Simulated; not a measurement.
The numbers below are computed, except where a source is named.
Isoelectronic series with 59 electrons, each ion in its NIST ground configuration. Level of theory: Dirac Kohn-Sham, BLYP, spin-unpolarised, spherical densities, finite nucleus; open shells are shared between the two j in proportion to 2j + 1; Fermi nuclear charge, rms radius of each element as measured or else 0.836 A^(1/3) + 0.57 fm (a radial shooting solver on a logarithmic mesh with Libxc functionals). Total energies (hartree) and orbital eigenvalues (eV):

ion,configuration,E (hartree),4f7/2,4f5/2,4d5/2,4d3/2
Er9+,[Kr] 4d10 4f10 5s2 5p1,-13075.3985,-148.2853,-149.6014,-311.1726,-319.1990
Lu12+,[Kr] 4d10 4f11 5s2,-14534.1626,-234.7617,-236.6656,-418.4806,-428.7661
W15+,[Kr] 4d10 4f11 5s2,-16086.2952,-346.1147,-348.8332,-551.4856,-564.6710
Ir18+,[Kr] 4d10 4f12 5s1,-17734.4842,-463.5629,-467.1978,-690.6148,-707.0997
Hg21+,[Kr] 4d10 4f13,-19482.9897,-594.4427,-599.1839,-843.7545,-864.1341
Bi24+,[Kr] 4d10 4f13,-21333.5952,-752.3575,-758.5518,-1024.106,-1049.344
Rn27+,[Kr] 4d10 4f13,-23290.0924,-926.2947,-934.2262,-1220.655,-1251.597
Ac30+,[Kr] 4d10 4f13,-25357.6285,-1116.032,-1126.018,-1433.236,-1470.817
U33+,[Kr] 4d10 4f13,-27539.9904,-1321.410,-1333.803,-1661.747,-1707.001
Am36+,[Kr] 4d10 4f13,-29844.1648,-1542.305,-1557.493,-1906.118,-1960.182
Cf39+,[Kr] 4d10 4f13,-32277.1685,-1778.617,-1797.029,-2166.303,-2230.427

Timing: 11 timed runs behind this took 0.15 to 0.2 s of wall time each (median 0.16 s), on one thread (processor not recorded).
